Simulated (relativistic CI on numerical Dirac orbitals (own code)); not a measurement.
## Sensitivity of the levels of Es35+ to α and to the nuclear radius

Computed by Dirac-Coulomb-Breit CI, separate exchange-only KLI orbitals for each configuration, derivatives by finite differences, unscaled Slater integrals, QED left out (own radial code, finite nucleus).

Configurations in the expansion (outside the closed core [Kr] 4d10 4f14): 5s2.5p2, 5s.5p3, 5s2.5p.5d, 5p4, 5s2.5d2, 5s.5p2.5d, 5s2.5p.5f, 5s.5p2.5f. Levels of other configurations are missing.

With x = (α/α₀)² − 1 an excitation energy changes as ω = ω₀ + qx; K = 2q/ω₀ is the relative enhancement. Terms are leading LS components, so labels can repeat. The field-shift factor is F = δν/δ⟨r²⟩ for the transition from the lowest level.

Lowest level 5s2.5p2 3P_0.

```tsv
Level	ω₀ (cm⁻¹)	q (cm⁻¹)	K	F (GHz/fm²)
5s2.5p2 3P_1	901326	1.398e+06	3.1	-1120
5s2.5p2 1D_2	926245	1.396e+06	3.01	-1110
5s.5p3 3P°_2	1572262	1.585e+06	2.02	-7690
5s.5p3 3D°_1	1664065	1.573e+06	1.89	-7470
5s2.5p2 3P_2	1847522	2.797e+06	3.03	-2270
5s2.5p2 1S_0	1902711	2.797e+06	2.94	-2260
5s2.5p.5d 3F°_2	1933550	1.456e+06	1.51	-1070
5s2.5p.5d 3D°_1	2042011	1.443e+06	1.41	-1280
5s2.5p.5d 3P°_2	2157089	1.663e+06	1.54	-1310
5s2.5p.5d 3F°_3	2159283	1.649e+06	1.53	-1130
5s.5p3 3D°_2	2452221	2.929e+06	2.39	-8590
5s.5p3 3D°_3	2507898	2.952e+06	2.35	-8600
5s.5p3 3P°_0	2540632	2.959e+06	2.33	-8620
```

At this charge energies of transitions that change n are usually good to better than 1 %, and those within a shell (Δn = 0) to a few per cent.
